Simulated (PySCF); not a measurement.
Intended: BrCs, charge -1, doublet, at the geometry of the source list (a state made from the parent by changing its charge; the spin is typed, not shown lowest) (core potentials on Cs) (in this run its highest filled SCF level lies above zero, so its values depend strongly on the basis, on diffuse functions most of all), BHANDHLYP/def2-SVP run with PySCF.

Input for PySCF:
```python
from pyscf import gto, scf, dft

mol = gto.Mole()
mol.atom = '''
    Cs   -1.00420000   -0.73990000   -0.87090000
    Br    1.00420000    0.73990000    0.87090000
'''
mol.basis = 'def2-svp'
mol.ecp = {'Cs': 'def2-svp'}
mol.charge = -1
mol.spin = 1
mol.verbose = 3
mol.build()

mf = dft.UKS(mol)
mf = mf.define_xc_('0.5*HF + 0.5*B88, LYP', xctype='GGA')
mf.kernel()
```

What the program printed (banner, timings and long lists left out):

```
converged SCF energy = -2548.01093921114  <S^2> = 0.7503829  2S+1 = 2.0003829
```

### Question
Diagnose this run.

### Answer
The hybrid was given through define_xc_ with an HF term. The run ends without an error, but the exact-exchange term is dropped: -2548.01094 Eh against -2594.02905 Eh for the correct input. Mend: mf.xc = 'bhandhlyp'.
```diff
 mf = dft.UKS(mol)
-mf = mf.define_xc_('0.5*HF + 0.5*B88, LYP', xctype='GGA')
+mf.xc = 'bhandhlyp'
 mf.kernel()
```
